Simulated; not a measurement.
Input (PBE0/STO-3G):

Input:
```yaml
crystal:
  periodic: [false, false, false]
  atoms:
    - {symbol: B, position_ang: [-0.00000000, -0.00000000, -0.73477070]}
    - {symbol: N, position_ang: [0.00000000, 0.00000000, 0.57007214]}
    - {symbol: H, position_ang: [-0.00000000, -0.00000000, -1.90320192]}
    - {symbol: H, position_ang: [0.00000000, 0.00000000, 1.58655045]}
basis:
  gaussian:
    orbitals: STO-3G
hamiltonian:
  xc: {name: PBE0}
total_charge: 1
magnetization: {spin_polarized: true, initial_magnetization: 1}
```

End of the output:

```
WARN dft: RAYON_NUM_THREADS=1 ignored (pool sized by the plan → 1); use --threads N
Functional definition: PBE0
integrals: 0.00 GiB planned
151 factors; integrals over basis functions are off by at most 9.0e-5 eV
mean field: 0.06 GiB planned
mean field evaluation 1: about -2155.8593 eV, gradient 1.7e1 eV
mean field evaluation 2: about -2152.7936 eV, gradient 3.0e1 eV
mean field evaluation 4: about -2157.7471 eV, gradient 1.8e-1 eV
mean field evaluation 8: about -2157.7085 eV, gradient 6.7e-3 eV
mean field -2157.70849808 eV, -79.2943247570 hartree, gradient 1.4e-5 eV, S^2 0.754135; 0 other end points of the search recorded, 0 dependent functions left out
reference -2157.70851004 eV, -79.2943251965 hartree; 7, 6 occupied and 5, 6 virtual orbitals, 151 factors
Total energy: -2157.70851004 eV, -79.2943251965 hartree
```
